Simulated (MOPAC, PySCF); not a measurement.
[Ti(CH3)4], neutral singlet in the gas phase. 

Cartesian coordinates (Å):
```xyz
17

Ti     0.0137    -0.1283    -0.1162
C      1.2240     0.1528     1.5401
H      2.2487    -0.2282     1.3312
H      0.8029    -0.3960     2.4122
H      1.2824     1.2366     1.7869
C     -0.8753    -1.9956    -0.0099
H     -0.1720    -2.7234     0.4535
H     -1.1427    -2.3480    -1.0312
H     -1.7989    -1.9387     0.6087
C      1.1535    -0.0057    -1.8402
H      1.5515    -1.0120    -2.1012
H      2.0059     0.6925    -1.6829
H      0.5283     0.3674    -2.6821
C     -1.4580     1.3275    -0.1542
H     -2.3602     0.9386    -0.6774
H     -1.0865     2.2289    -0.6913
H     -1.7354     1.6126     0.8854
```
Charge 0, spin multiplicity 1.

All levels are single points at this geometry (BP86-D3(BJ)/def2-SVP); Pople sets use spherical d functions. Orbital energies aren't observables, and empty levels follow the basis.

TPSSh-D3(BJ)/def2-TZVP in PySCF gives gap (eV) = 4.77.

Estimate the gap (eV) from each of these levels: B3LYP/3-21G in PySCF; B3LYP/6-31G* (LANL2DZ on Ti) in PySCF; B3LYP/LANL2DZ in PySCF; PBE/6-31G* (LANL2DZ on Ti) in PySCF; PM6 in MOPAC.


| level | gap (eV) |
|---|---|
| B3LYP/3-21G in PySCF | 5.86 |
| B3LYP/6-31G* (LANL2DZ on Ti) in PySCF | 5.61 |
| B3LYP/LANL2DZ in PySCF | 5.66 |
| PBE/6-31G* (LANL2DZ on Ti) in PySCF | 3.50 |
| PM6 in MOPAC | 7.43 |
